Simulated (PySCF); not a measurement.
Predicted microwave data (PBE0/pcSseg-1 in PySCF (dipole) on a GFN2-xTB geometry, gas phase) for one isomer of C6H15OP:

```
Rotational constants : A = 2635, B = 1172, C = 1026 MHz
Dipole components    : |μa| = 0.98 D, |μb| = 3.61 D, |μc| = 0.64 D
Inertial defect      : -130.51 u·Å²
κ                    : -0.82
```

Question: Which candidate fits, each taken in the one conformer that was computed?
A. `[CH3:1][CH2:2][CH2:3][P:4]([CH2:5][CH3:6])[CH2:7][OH:8]` with C1–C2–C3–P4 -176°, C2–C3–P4–C5 -84°, C3–P4–C5–C6 -176°, C3–P4–C7–O8 -69°, P4–C7–O8–H -60°
B. `[CH3:1][CH2:2][CH2:3][PH:4][CH2:5][CH2:6][CH2:7][OH:8]` with C1–C2–C3–P4 -176°, C2–C3–P4–C5 -77°, C3–P4–C5–C6 -151°, P4–C5–C6–C7 -54°, C5–C6–C7–O8 61°
C. `[CH3:1][CH2:2][P@@H:3](=[O:4])[C:5]([CH3:6])([CH3:7])[CH3:8]` with C1–C2–P3–O4 56°
D. `[CH3:1][CH2:2][CH2:3][PH:4][CH2:5][CH2:6][O:7][CH3:8]` with C1–C2–C3–P4 64°, C2–C3–P4–C5 166°, C3–P4–C5–C6 72°, P4–C5–C6–O7 25°, C5–C6–O7–C8 78°

Answer: C. It is CC[P@@H](=O)C(C)(C)C, an asymmetric top, point group C1. The candidates at the same level (rigid rotor, commonest isotopes):

```tsv
SMILES	A (MHz)	B (MHz)	C (MHz)	μa (D)	μb (D)	μc (D)	Δ (u·Å²)	point group	rotor
CCCP(CC)CO	1849	1028	716.1	0.35	1.21	0.20	-59.26	C1	asymmetric top
CCCPCCCO	4217	684.4	637.0	1.01	1.82	1.44	-64.87	C1	near-prolate asymmetric top
CCCPCCOC	2707	940.4	841.6	1.02	1.08	0.38	-123.57	C1	asymmetric top
CC[P@@H](=O)C(C)(C)C	2635	1172	1026	0.98	3.61	0.64	-130.51	C1	asymmetric top
```

`CCCPCCOC` has B 20 % too low; `CCCPCCCO` has A 60 % too high; `CCCP(CC)CO` has C 30 % too low. No structure here is proved a minimum.

Timing: 4 timed runs behind this (PBE0/pcSseg-1 NMR shielding; inputs of 23 atoms) needed 65 s to 2.1 min of wall time each, on one thread of Intel Xeon Platinum 8259CL (where recorded). Some hosts were shared, so the times are rough.
